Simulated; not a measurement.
A set of 12 reactions (group exchange), with CCSD(T)/CBS values in kJ/mol:

| reaction | ΔE |
| --- | --- |
| `[OH][SnH2][SeH]` + `C#CO` → `[OH][SnH3]` + `OC#C[SeH]` | 136.0 |
| `CN[AsH]O` + `CC(N)=O` → `N[AsH]O` + `CNC(C)=O` | -10.2 |
| `F[SiH](Cl)C#[C][GeH3]` + `[SiH3][SiH3]` → `F[SiH](Cl)[SiH2][SiH3]` + `C#[C][GeH3]` | 42.4 |
| `C[SiH2]BCCl` + `B[NH][AlH2]` → `C[SiH2]B[NH][AlH2]` + `BCCl` | 24.4 |
| `N[CH2][Al]([OH])[OH]` + `CO[SiH3]` → `[OH][Al]([OH])[O][SiH3]` + `CCN` | -241.7 |
| `O[Si@@H](F)N[Si@@H](O)F` + CH₃SH → `O[SiH2]N[SiH](O)F` + `FCS` | 252.7 |
| `[GeH3][CH2][TeH]` + `FCCl` → `FC(Cl)[TeH]` + `[CH3][GeH3]` | 17.2 |
| `[NH2][W](=[O])([OH])=[S]` + `COC(O)Cl` → `[O]=[W]([OH])(=[S])[Cl]` + `COC(N)O` | -65.1 |
| `F[SiH2]O[SiH2]Cl` + `C[SiH2]F` → `C[SiH](F)[SiH2]Cl` + `O[SiH2]F` | 129.1 |
| `F[SiH2]S[SiH](F)F` + `C=C(O)S` → `O[SiH](F)F` + `C=C(S)S[SiH2]F` | -77.1 |
| `C=C(O)B(C)N` + `FC(F)Br` → `CB(N)Br` + `C=C(O)C(F)F` | -118.2 |
| `[SeH][SiH2][SeH]` + `CCC=S` → `S=C[SiH2][SeH]` + `CC[SeH]` | 93.4 |

Computed with an electronic-structure code on PBE0-D4/def2-TZVP structures; ΔE is electronic, products minus reactants. CCSD(T)/CBS adds triple-zeta CCSD(T) − MP2 to the extrapolated MP2 energy (def2 sets, frozen cores). This one scheme is used for every species. DFT in def2-TZVPP. B3LYP here is the variant with VWN-RPA as its local correlation; programs differ in this. def2 core potentials past Kr. For As, Br, Ge, Se, Sn, Te, W outer-core shells are correlated without core-valence functions, which leaves a few kJ/mol of doubt a bond. Scalar relativity is left out up to krypton. One conformer a species, not always the lowest. Close contacts that the SMILES don't draw, and that count in the energies: Cl···B 2.17 Å in `C[SiH2]BCCl`.

Q: Give the mean, mean absolute and largest difference (level minus CCSD(T)/CBS, kJ/mol) for: PBE-D4, PBE0-D4, ωB97X-V, ωB97M-V, r2SCAN, B3LYP, HF/def2-TZVPP, MP2/def2-TZVPP, SCS-MP2/def2-TZVPP, CCSD/def2-TZVPP, MP2/def2-QZVPP, SCS-MP2/def2-QZVPP, HF/CBS(def2), CCSD/CBS(def2). (An estimate is asked.)

A: the program gave:
```
             level  mean  mean absolute  largest
            PBE-D4  -1.9           13.4    -28.8
           PBE0-D4  -1.5            8.4    -18.9
           ωB97X-V  -1.0            5.9     13.4
           ωB97M-V   0.6            4.1     10.6
            r2SCAN  -0.1            5.6     15.7
             B3LYP  -1.0            6.2    -12.9
     HF/def2-TZVPP   0.0            9.7     27.0
    MP2/def2-TZVPP  -0.9            6.1    -13.4
SCS-MP2/def2-TZVPP  -1.3            5.7    -15.0
   CCSD/def2-TZVPP  -1.3            3.4    -13.6
    MP2/def2-QZVPP  -0.1            5.6    -12.6
SCS-MP2/def2-QZVPP  -0.6            5.0     11.9
      HF/CBS(def2)   0.3           10.0     30.2
    CCSD/CBS(def2)   0.0            1.9     -4.8
```

The largest T1 diagnostic in the set is 0.022, for `[NH2][W](=[O])([OH])=[S]` (customary mark 0.02).

CCSD(T)/CBS is a level of theory with its own doubt, and the functionals carry their triple-zeta basis error, so these figures describe this set and don't rank the functionals.

Wall-clock times of runs on species here (5 to 14 atoms): PBE-D4/def2-TZVPP single point (48 runs), 0.4 to 15 s each on 2 to 4 threads, plus one NVIDIA H100 GPU for 2 of the runs; B97M-V/def2-TZVPP single point (33 runs), 0.9 to 17 s each on 2 to 4 threads; wB97M-V/def2-TZVPP single point (48 runs), 1.1 to 31 s each on 2 to 4 threads, plus one NVIDIA H100 GPU for 2 of the runs; MP2/def2-QZVPP single point (43 runs), 7 to 46 s each on 2 to 4 threads, plus one NVIDIA H100 GPU for 3 of the runs; CCSD(T)/def2-QZVPP single point (5 runs), 14 s to 1.9 min each on 2 to 4 threads, plus one NVIDIA H100 GPU for one of the runs; PBE0-D4/def2-TZVP vibrational analysis (33 runs), 7.5 s to 3.2 min each on 2 to 4 threads, plus one NVIDIA H100 GPU for one of the runs. They ran on various AMD EPYC, Arm Neoverse and Intel Xeon processors (where recorded). Some hosts and some GPUs were shared, so the times are rough. The program was a development build.
